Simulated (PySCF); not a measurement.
Work out the structure from these simulated measurements.

Formula: C11H9N.

| Item | Value |
| --- | --- |
| Rotational structure | rotational constants A, B, C: 2.947, 0.546, 0.476 GHz [PBE0-D3(BJ)/def2-SVP] |
| Triplet | lowest triplet excitation (Tamm–Dancoff): 3.70 eV [TDA CAM-B3LYP/def2-SVPD] |
| Couplings | largest of the computed one-bond spin–spin couplings (means over like bonds): 13C–1H +186.1 (×2), 13C–1H +168.9 (×2), 13C–1H +167.9, 13C–1H +167.4 (×2), 13C–1H +166.3 (×2) Hz [B3LYP/pcJ-1, spin–dipole term left out] |
| NMR, other nuclei | isotropic shieldings of nuclei other than C and H, by class: -92 (1 N) ppm [GIAO PBE0/pcSseg-1] |
| 13C NMR | chemical shifts (computed TMS as zero) by class: 156.3 (2 C), 153.8 (1 C), 145.3 (1 C), 134.7 (2 C), 134.5 (1 C), 133.3 (2 C), 126.6 (2 C) ppm [GIAO PBE0/pcSseg-1] |
| 1H NMR | chemical shifts (computed TMS as zero) by class: 8.86 (2 H), 7.70 (2 H), 7.63 (2 H), 7.57 (1 H), 7.35 (2 H) ppm [GIAO PBE0/pcSseg-1] |
| UV, first state | lowest singlet excitation: 4.93 eV (252 nm, f = 0.004) [TDDFT CAM-B3LYP/def2-SVPD] |
| Polarisability | 133.3 au [CAM-B3LYP/def2-SVPD] |
| Dipole | 2.82 D [CAM-B3LYP/def2-SVPD] |
| UV, strongest line | among the 10 lowest singlet transitions: S9 at 6.64 eV (187 nm, f = 0.812) [TDDFT CAM-B3LYP/def2-SVPD] |

Gas-phase values; electronic properties from PySCF, density fitting. Levels stand in brackets. NMR shifts are as computed; neighbouring signals can stand in another order in a measured spectrum. Geometry: PBE0-D3(BJ)/def2-SVP, one conformer, isolated molecule. NMR values are class means; diastereotopic atoms form classes of their own.

Question: Give a SMILES that accounts for the data.

Answer: Numbering: `[cH:1]1[cH:2][cH:3][c:4](-[c:5]2[cH:6][cH:7][n:8][cH:9][cH:10]2)[cH:11][cH:12]1`. Its formula, C11H9N, gives 8 degrees of unsaturation: 2 rings and 6 π bonds in the structure found (Kekulé form). 11 carbons fall into 7 classes; from least to most shielded: aromatic CH next to a ring nitrogen [C7/C9] (156.3 ppm, 2 C), substituted aromatic carbon [C5] (153.8 ppm), substituted aromatic carbon [C4] (145.3 ppm), aromatic CH carbon [C2/C12] (134.7 ppm, 2 C), aromatic CH carbon [C1] (134.5 ppm), aromatic CH carbon [C3/C11] (133.3 ppm, 2 C), aromatic CH carbon [C6/C10] (126.6 ppm, 2 C). Hydrogen classes from least to most shielded: 2 H on 2 like atoms (aromatic CH next to a ring nitrogen), C7/C9 (8.86 ppm), 2 H on the ortho carbons, C3/C11 (7.70 ppm), 2 H on the meta carbons, C2/C12 (7.63 ppm), 1 H on the para carbon, C1 (7.57 ppm), 2 H on 2 aromatic CH carbons, C6/C10 (7.35 ppm). The other shieldings belong to: -92 ppm, pyridine-type nitrogen [N8]. The couplings run between: +186.1 Hz, aromatic CH next to a ring nitrogen [C7] and its hydrogen (with 1 like pair); +168.9 Hz, aromatic CH carbon [C6] and its hydrogen (with 1 like pair); +167.9 Hz, aromatic CH carbon [C1] and its hydrogen; +167.4 Hz, aromatic CH carbon [C2] and its hydrogen (with 1 like pair); +166.3 Hz, aromatic CH carbon [C3] and its hydrogen (with 1 like pair). The optimised geometry has point group C2 and is an asymmetric top. Structure: `c1ccc(-c2ccncc2)cc1`. Computed isomers that give other values at the same levels: `c1ccc(-c2cccnc2)cc1` (13C chemical shifts (computed TMS as zero) by class: 154.6 (1 C), 154.5 (1 C), 144.4 (1 C), 141.7 (1 C), 139.5 (1 C), 134.6 (2 C), 133.5 (1 C), 133.1 (2 C), 128.2 (1 C) ppm); `c1ccc(-c2ccccn2)cc1` (13C chemical shifts (computed TMS as zero) by class: 159.1 (1 C), 155.1 (1 C), 141.9 (1 C), 141.3 (1 C), 135.5 (1 C), 133.8 (2 C), 131.2 (2 C), 126.9 (1 C), 121.8 (1 C) ppm). The assignments are read from this structure; whether some other isomer fits the data as well wasn't checked.

Conformer computed: `[cH:1]1[cH:2][cH:3][c:4](-[c:5]2[cH:6][cH:7][n:8][cH:9][cH:10]2)[cH:11][cH:12]1`: C3–C4–C5–C6 -143°.

Wall-clock times with 21 atoms in the input: PBE0/pcSseg-1 NMR shielding (3 runs), 32 s to 2.7 min each; TDDFT CAM-B3LYP/def2-SVPD, 77 s; B3LYP/pcJ-1 indirect spin-spin coupling, 86 s; PBE0-D3(BJ)/def2-SVP geometry optimisation, 96 s. They ran on 2 threads of Intel Xeon Platinum 8488C or Intel Xeon at 2.5 GHz. Each time covers all that its run computed. The hosts were shared with other jobs.
